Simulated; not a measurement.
Ionisation ladder of lawrencium, from Lr to Lr10+. Each ion is in the ground configuration listed by NIST, and IE = E(next ion) - E(this ion). Method: Dirac Kohn-Sham, BLYP, spin-unpolarised, spherical densities, point nucleus; open shells fill j = l - 1/2 first; computed with a radial shooting solver on a logarithmic mesh with Libxc functionals.

[
 {"species": "Lr", "configuration": "[Rn] 5f14 7s2 7p1", "IE, Delta-SCF (eV)": "4.606", "<r> HOMO (bohr)": "4.53", "IE, NIST (eV)": "4.96", "kind": "exp.", "error (eV)": "-0.354"},
 {"species": "Lr+", "configuration": "[Rn] 5f14 7s2", "IE, Delta-SCF (eV)": "14.865", "<r> HOMO (bohr)": "3.18", "IE, NIST (eV)": "14.54", "kind": "theory", "error (eV)": "+0.325"},
 {"species": "Lr2+", "configuration": "[Rn] 5f14 7s1", "IE, Delta-SCF (eV)": "22.078", "<r> HOMO (bohr)": "2.99", "IE, NIST (eV)": "21.80", "kind": "theory", "error (eV)": "+0.278"},
 {"species": "Lr3+", "configuration": "[Rn] 5f14", "IE, Delta-SCF (eV)": "44.314", "<r> HOMO (bohr)": "1.00", "IE, NIST (eV)": "43.6", "kind": "semi-emp.", "error (eV)": "+0.714"},
 {"species": "Lr4+", "configuration": "[Rn] 5f13", "IE, Delta-SCF (eV)": "62.300", "<r> HOMO (bohr)": "0.969", "IE, NIST (eV)": "56", "kind": "theory", "error (eV)": "+6.300"},
 {"species": "Lr5+", "configuration": "[Rn] 5f12", "IE, Delta-SCF (eV)": "81.504", "<r> HOMO (bohr)": "0.941", "IE, NIST (eV)": "80", "kind": "theory", "error (eV)": "+1.504"},
 {"species": "Lr6+", "configuration": "[Rn] 5f11", "IE, Delta-SCF (eV)": "101.79", "<r> HOMO (bohr)": "0.917", "IE, NIST (eV)": "96", "kind": "theory", "error (eV)": "+5.8"},
 {"species": "Lr7+", "configuration": "[Rn] 5f10", "IE, Delta-SCF (eV)": "123.05", "<r> HOMO (bohr)": "0.895", "IE, NIST (eV)": "121", "kind": "theory", "error (eV)": "+2.1"},
 {"species": "Lr8+", "configuration": "[Rn] 5f9", "IE, Delta-SCF (eV)": "145.22", "<r> HOMO (bohr)": "1.36", "IE, NIST (eV)": "143", "kind": "theory", "error (eV)": "+2.2"},
 {"species": "Lr9+", "configuration": "[Rn] 5f8", "IE, Delta-SCF (eV)": "168.24", "<r> HOMO (bohr)": "1.33", "IE, NIST (eV)": "165", "kind": "theory", "error (eV)": "+3.2"},
 {"species": "Lr10+", "configuration": "[Rn] 5f7", "IE, Delta-SCF (eV)": "192.05", "<r> HOMO (bohr)": "1.30", "IE, NIST (eV)": "197", "kind": "theory", "error (eV)": "-5.0"}
]

Reference values: NIST Atomic Spectra Database (exp. = measured, semi-emp. = semi-empirical, theory = theoretical value adopted there). The ionisation energy per charge of the ion left behind rises most, in proportion, at Lr+ ([Rn] 5f14 7s2), from 4.606 to 7.433 eV. Spin polarisation and multiplet splitting are left out, so open shells lie too high by an amount that depends on their filling.

Beside tabulated values, note that spin-unpolarised runs miss the spin-polarisation part of the exchange energy of open shells.

Cost: 12 timed runs behind this took 0.26 to 5.5 s of wall time each (median 0.28 s), on one thread (processor not recorded).
